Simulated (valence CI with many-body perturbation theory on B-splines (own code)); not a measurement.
Rg72+ in brief

Method: configuration interaction combined with many-body perturbation theory (CI+MBPT): three valence electrons over a frozen Dirac-Fock core [Kr], a basis of 7 s, 7 p, 8 d, 6 f, 4 g, 1 h functions for each j, with the one-electron correlation potential Σ1 (screened to all orders), the two-electron term Σ2, the three-electron term Σ3, Breit, model QED; selected single and double excitations, second order for the rest, scaled by the run's own slope (own B-spline code, finite nucleus).

No measured spectrum was set against this ion. As an estimate, large intervals hold to a few tenths of a per cent, small ones and those within an open d or f shell to about a per cent. Excitations out of the core, of the other parity, are not computed and may begin above about 247 eV (a cautious bound); beyond it only levels of the ground parity were kept, without lifetimes. The start configuration was taken from a lighter ion of the sequence.

Levels are named by their leading jj configuration (3d3/2^4 stands for four electrons in 3d with j = 3/2), which in mixed levels can hold well under half, so a name can repeat and another be missing.

Rates and lifetimes use the calculated energies. Strong lines usually hold to 10 to 20 %, long lifetimes can be off by a factor of two.

Q: What is the ground level?

A: (4d3/2^3) J=3/2, composition 44 % 4d³ ²D + 37 % 4d³ ⁴F + 13 % 4d³ ²P, g = 0.765.

Q: How well does LS coupling describe the low levels?

A: Among the lowest 19 levels the leading LS term, summed over configurations, holds 57 % on average. For single configurations the figures are 57 % in LS and 100 % in jj coupling. Terms mix most in the J = 3/2 level at 150.66 eV, where the leading one holds 38 %.

Q: What is the ionisation energy?

A: 5542.6 eV.

Cost: the run behind this took 26 s on one thread of Intel Xeon at 2.3 GHz. The host was shared with other jobs.
